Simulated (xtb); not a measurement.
Someone meant to run GFN2-xTB run with xtb on C5H5In, triplet, at the geometry of the source list (GFN-xTB shapes and energies of metal compounds can be far from the true ones) (the spin is typed, not shown lowest).

The xtb input:
```
$ xtb mol.xyz --gfn 2 --chrg 0 --uhf 2 --json

# file mol.xyz
10

In    1.50180000    0.15170000   -1.54640000
C     0.36990000   -1.04090000    0.48350000
C    -0.63820000   -0.90110000   -0.48390000
C    -0.91920000    0.46900000   -0.62320000
C    -0.08390000    1.17480000    0.25720000
C     0.71380000    0.24120000    0.94120000
H     0.72700000   -1.97450000    0.89300000
H    -1.72360000    0.89110000   -1.20750000
H    -0.13520000    2.23310000    0.46670000
H     1.37820000    0.46310000    1.76370000
```

The log (banner, timings and long lists left out):

```
   ID    Z sym.   atoms
    1   49 In     1
    2    6 C      2-6
    3    1 H      7-10

           -------------------------------------------------
          |                Calculation Setup                |
           -------------------------------------------------

           -------------------------------------------------
          |                 G F N 2 - x T B                 |
           -------------------------------------------------

          ...................................................
          :                      SETUP                      :
          :.................................................:
          :  # basis functions                  34          :
          :  # atomic orbitals                  33          :
          :  # shells                           17          :
          :  # electrons                        27          :
          :  max. iterations                   250          :
          :  Hamiltonian                  GFN2-xTB          :
          :  restarted?                      false          :
          :  GBSA solvation                  false          :
          :  PC potential                    false          :
          :  electronic temp.          300.0000000     K    :
          :  accuracy                    1.0000000          :
          :  -> integral cutoff          0.2500000E+02      :
          :  -> integral neglect         0.1000000E-07      :
          :  -> SCF convergence          0.1000000E-05 Eh   :
          :  -> wf. convergence          0.1000000E-03 e    :
          :  Broyden damping             0.4000000          :
          :  net charge                          0          :
          :  unpaired electrons                  2          :
          ...................................................

 iter      E             dE          RMSdq      gap      omega  full diag
   1    -14.0714603 -0.140715E+02  0.542E+00    3.71       0.0  T
   2    -14.0916994 -0.202392E-01  0.310E+00    4.49       1.0  T
   3    -14.0935561 -0.185670E-02  0.158E+00    4.40       1.0  T
   4    -14.0934695  0.866916E-04  0.460E-01    4.19       1.0  T
   5    -14.0937945 -0.325034E-03  0.227E-01    4.29       1.0  T
   6    -14.0938054 -0.109001E-04  0.190E-01    4.35       1.0  T
   7    -14.0938331 -0.277114E-04  0.310E-02    4.34       1.0  T
   8    -14.0938347 -0.160541E-05  0.190E-02    4.33       1.7  T
   9    -14.0938350 -0.260173E-06  0.202E-03    4.33      15.6  T
[...]
         :: total energy             -13.867434430051 Eh    ::
[...]
     8   1 H        0.926     0.021     2.717     2.578
     9   1 H        0.926     0.017     2.775     2.605
    10   1 H        0.926     0.017     2.776     2.605

 Mol. C6AA /au·bohr⁶  :       2236.859674
 Mol. C8AA /au·bohr⁸  :     124113.954667
 Mol. α(0) /au        :         77.865662

Wiberg/Mayer (AO) data.
largest (>0.10) Wiberg bond orders for each atom

 ---------------------------------------------------------------------------
     #   Z sym  total        # sym  WBO       # sym  WBO       # sym  WBO
 ---------------------------------------------------------------------------
     1  49 In   1.249 --     3 C    0.285     4 C    0.221     2 C    0.220
                             6 C    0.217     5 C    0.217
     2   6 C    3.975 --     3 C    1.376     6 C    1.304     7 H    0.949
                             1 In   0.220
     3   6 C    3.262 --     2 C    1.376     4 C    1.374     1 In   0.285
     4   6 C    3.975 --     3 C    1.374     5 C    1.305     8 H    0.949
                             1 In   0.221
     5   6 C    3.976 --     6 C    1.342     4 C    1.305     9 H    0.946
                             1 In   0.217
     6   6 C    3.976 --     5 C    1.342     2 C    1.304    10 H    0.946
                             1 In   0.217
     7   1 H    1.000 --     2 C    0.949
     8   1 H    1.000 --     4 C    0.949
     9   1 H    1.000 --     5 C    0.946
    10   1 H    1.000 --     6 C    0.946
 ---------------------------------------------------------------------------

Topologies differ in total number of bonds
Writing topology from bond orders to xtbtopo.mol

molecular dipole:
                 x           y           z       tot (Debye)
 q only:        1.011       0.179      -0.935
   full:        1.076       0.311      -0.832       3.546
molecular quadrupole (traceless):
                xx          xy          yy          xz          yz          zz
 q only:        1.275       0.049      -2.823      -4.164      -0.706       1.548
  q+dip:        0.822      -0.680      -1.642      -2.195      -1.085       0.820
   full:        0.735      -0.719      -2.068      -2.837      -0.826       1.333

           -------------------------------------------------
          | TOTAL ENERGY              -13.867434430051 Eh   |
          | GRADIENT NORM               0.032076342206 Eh/α |
          | HOMO-LUMO GAP               4.332882307112 eV   |
           -------------------------------------------------

normal termination of xtb
```

What went wrong, and how is it mended?

The line of atom 8 (H) was lost. That leaves C5H4In with 27 valence electrons, an odd count that cannot form a triplet; despite `--uhf 2`, xtb filled the orbitals as a doublet. The run ends without an error, but with the wrong result: -13.86743 Eh against -14.27691 Eh for the correct input (256.9 kcal/mol, between different formulas and spins). Signs: gap 4.33 eV in place of 0.00 eV (the intended triplet has fractionally filled, nearly degenerate orbitals at this geometry); gradient norm 0.032 Eh/bohr in place of 0.103 Eh/bohr. Mend: put the missing hydrogen line back.
```diff
 # file mol.xyz
-10
+11
@@
 H     0.72700000   -1.97450000    0.89300000
+H     -1.19070000    -1.70740000    -0.94410000
```
